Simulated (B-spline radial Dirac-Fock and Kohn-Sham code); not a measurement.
**Pa²⁶⁺: scattering cross sections and density moments**

System: Pa²⁶⁺ in the configuration [Kr] 4d10 4f14 5s2 5p3.

These are calculated numbers from a radial B-spline solver; the model is relativistic Hartree-Fock (Dirac-Fock) wave functions, averaged over the configuration.

```
Sum of ⟨r⟩                          : 17.65 bohr
Sum of ⟨r²⟩                         : 7.514 bohr²
Sum of ⟨1/r⟩                        : 745.84 per bohr
Langevin diamagnetic susceptibility : -5.95 × 10⁻⁶ cm³/mol
Lamb shielding (α²/3)Σ⟨1/r⟩         : 13240 ppm
```

Coherent scattering is the Thomson cross section weighted by f₀², without anomalous dispersion; incoherent scattering is Klein-Nishina weighted by S. The Lamb formula is the non-relativistic shielding expression. Electron correlation is left out. A dash stands where the photon energy is too low for the impulse approximation behind that column.

| hν (keV) | coherent (b) | incoherent (b) | incoherent per electron (b) |
| --- | --- | --- | --- |
| 2 | 2750 | – | – |
| 8.0478 | 2076 | 4.467 | 0.0687 |
| 10 | 1825 | 5.942 | 0.0914 |
| 17.4793 | 1106 | 10.80 | 0.166 |
| 30 | 570.6 | 16.45 | 0.253 |
| 200 | 27.90 | 23.45 | 0.361 |
| 500 | 5.198 | 18.06 | 0.278 |
| 1000 | 1.375 | 13.51 | 0.208 |

Incoherent scattering overtakes coherent scattering between 200 and 500 keV.
